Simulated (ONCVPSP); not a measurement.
## How hard is this U (Z = 92) ONCV potential?

- Element: uranium (U)
- Generator: ONCVPSP 4.0.1
- Type: optimised norm-conserving Vanderbilt (ONCV)
- Functional: PBEsol
- Relativity: fully relativistic
- Frozen core: [Xe] 4f14 5d10
- Valence charge: 14
- Reference configuration: 5f3 6s2 6p6 6d1 7s1.75 (charge +0.25)
- Partial waves: 6s+7s: rc 2.40 bohr, ncon 3, nbas 8, qcut 3.8 1/bohr, 2 projectors; 6p: rc 2.15 bohr, ncon 3, nbas 7, qcut 3.9 1/bohr, 1 projector; 6d: rc 4.00 bohr, ncon 3, nbas 8, qcut 3.8 1/bohr, 1 projector; 5f: rc 2.00 bohr, ncon 5, nbas 9, qcut 9.5 1/bohr, 3 projectors, debl 3.3 Ha
- Local potential: polynomial inside 1.80 bohr (lpopt 1, dvloc0 1 Ha)
- Core correction: Teter function fitted to the true core (icmod 2), fcfact 0.35

Open shells are filled in proportion to 2j + 1.

Q: For each optimised wave give the share of its norm inside rc, the residual kinetic energy above qcut (Ha) and the cutoffs (Ha) for errors of 10, 1, 0.1 and 0.01 mHa per electron.

A:

| wave | norm inside rc | residual KE | 10 mHa | 1 mHa | 0.1 mHa | 0.01 mHa |
| --- | --- | --- | --- | --- | --- | --- |
| 6s | 0.961 | 1.0e-04 | 2.3 | 5.0 | 7.7 | 39.0 |
| 7s | 0.086 | 2.1e-04 | 2.1 | 5.5 | 10.2 | 40.3 |
| 6p j=3/2 | 0.700 | 9.9e-04 | 3.2 | 7.6 | 34.8 | 68.1 |
| 6p j=1/2 | 0.833 | 2.6e-04 | 4.3 | 5.6 | 28.6 | 53.6 |
| 6d j=5/2 | 0.755 | 4.7e-08 | 3.0 | 4.2 | 5.0 | 5.8 |
| 6d j=3/2 | 0.800 | 8.2e-08 | 3.2 | 4.4 | 5.2 | 6.0 |
| 5f j=7/2 | 0.795 | 7.1e-07 | 28.6 | 33.9 | 38.1 | 41.6 |
| f projector 2 j=7/2 | 0.250 | 2.3e-05 | 32.1 | 37.8 | 42.4 | 56.4 |
| f projector 3 j=7/2 | 0.108 | 1.7e-04 | 35.2 | 41.2 | 48.0 | 99.4 |
| 5f j=5/2 | 0.816 | 8.1e-07 | 28.9 | 34.2 | 38.4 | 41.8 |
| f projector 2 j=5/2 | 0.256 | 2.6e-05 | 32.3 | 38.0 | 42.6 | 59.4 |
| f projector 3 j=5/2 | 0.108 | 1.9e-04 | 35.5 | 41.4 | 48.7 | 103.1 |

The occupied waves need 34 Ha and 38 Ha for 1 and 0.1 mHa. Note: no bound ghost flagged; GHOST(+) flagged for s at 71.4 eV.

Run time: the ONCVPSP run behind this took 9.2 s of wall time on one thread (processor not recorded).
